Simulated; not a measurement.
Neutral oganesson, configuration [Rn] 5f14 6d10 7s1 7p6 7d1 (a chosen configuration; the ground configuration is not known). Method: scalar-relativistic Kohn-Sham, BLYP, spin-polarised, spherical densities, point nucleus; open shells are filled with parallel spins first (spin-orbit coupling, left out, can overturn this in heavy ions); computed with a radial shooting solver on a logarithmic mesh with Libxc functionals.

X-ray form factor f0, the Fourier transform of the density (f0(0) = 118):

| sin(theta)/lambda (1/angstrom) | f0 (electrons) |
|---|---|
| 0.05 | 115.815 |
| 0.1 | 111.392 |
| 0.15 | 105.991 |
| 0.2 | 100.396 |
| 0.25 | 95.045 |
| 0.3 | 90.042 |
| 0.4 | 80.991 |
| 0.5 | 73.086 |
| 0.6 | 66.297 |
| 0.8 | 55.591 |
| 1 | 47.619 |
| 1.25 | 40.201 |
| 1.5 | 34.759 |
| 2 | 26.979 |

The calculation behind this took 0.24 s of wall time on one thread (processor not recorded).
